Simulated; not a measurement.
`O=[CH][Al]([OH])[SiH3]` + `CCF` → `[OH][Al]([F])[SiH3]` + `CCC=O`  (formal exchange of groups at the Al–C bond)

Isolated molecules relaxed with PBE0-D4/def2-TZVP; ΔE leaves out vibrations. CCSD(T)/CBS is the MP2 limit (def2-TZVPP, def2-QZVPP) plus CCSD(T) − MP2 in def2-TZVPP, frozen cores. Functionals use def2-TZVPP. Each species was taken in one conformer, which may not be the lowest.

`O=[CH][Al]([OH])[SiH3]`:

Cartesian coordinates in Å:
```
O 0.062 1.833 1.710
C 0.862 1.702 0.808
Al 0.519 0.108 -0.393
O 1.520 -0.269 -1.707
Si -1.419 -1.286 0.120
H 1.689 2.453 0.729
H 2.297 0.212 -1.986
H -1.559 -2.411 -0.844
H -1.300 -1.862 1.489
H -2.670 -0.479 0.074
```

`CCF`:

Cartesian coordinates in Å:
```
C 0.408 -0.451 0.471
C -0.449 0.408 -0.416
F 0.343 1.097 -1.321
H -0.220 -0.993 1.183
H 1.117 0.160 1.034
H 0.967 -1.180 -0.118
H -1.008 1.151 0.161
H -1.158 -0.193 -0.994
```

`[OH][Al]([F])[SiH3]`:

Z-matrix (Å, degrees):
```
Si
Al 1 2.432
H 1 1.488 2 110.4
H 1 1.487 2 111.4 3 -120.6
H 1 1.489 2 110.1 3 119.1
F 2 1.652 1 121.3 3 126.2
O 2 1.686 1 119.3 3 -54.0
H 7 0.956 2 125.3 1 -179.6
```

`CCC=O`:

Z-matrix (Å, degrees):
```
C
C 1 1.524
H 1 1.091 2 110.8
H 1 1.093 2 111.3 3 119.8
H 1 1.092 2 111.1 3 -120.0
C 2 1.499 1 111.6 3 -175.3
H 2 1.091 1 112.2 3 62.4
H 2 1.098 1 109.4 3 -57.3
O 6 1.200 2 125.2 1 -126.5
H 6 1.115 2 114.5 1 53.2
```

```json
{"level": "B97M-V", "ΔE (kcal/mol)": "-67.0"}
{"level": "HF/CBS(def2)", "ΔE (kcal/mol)": "-68.1"}
```

(1) What does CCSD(T)/CBS give? (An estimate is asked.)

Largest T1 diagnostic among the species: 0.016.

Answers

(1) The program gave: -67.9 kcal/mol. The listed levels differ from it by 0.9, -0.2 kcal/mol.

At CCSD(T), def2-SVP lies +1.0 kcal/mol from the extrapolated value and def2-TZVPP +0.8 kcal/mol. Leaving LDA and LC-ωPBE aside and taking each functional with its dispersion term where it has one, the values, not all of them listed here, spread over 5.0 kcal/mol, from PBE-QIDH to revPBE-D4. LDA lies −2.3 kcal/mol from PBE without D4. From BLYP to BHLYP (50 % exact exchange), in def2-TZVPP and without D4, ΔE moves by −4.1 kcal/mol.

CCSD(T)/CBS has its own doubt, a few kJ/mol and more with outer-core shells, so smaller differences from it don't rank the levels.

Wall-clock times of runs on species here (8 to 10 atoms): revPBE-D4/def2-TZVPP single point (4 runs), 0.95 to 2.1 s each; PBE-D4/def2-TZVPP single point (4 runs), 1.1 to 2.6 s each; LC-wPBE/def2-TZVPP single point (3 runs), 1.1 to 2.8 s each; B97M-V/def2-TZVPP single point (4 runs), 3.8 to 9.5 s each; PBE0-D4/def2-TZVP relaxation (4 runs), 9.5 to 73 s each; PBE0-D4/def2-TZVP vibrational analysis (4 runs), 30 s to 2.1 min each. They ran on 2 to 4 threads of Arm Neoverse V1 or Arm Neoverse V2 (where recorded). Some hosts were shared, and the program was a development build.
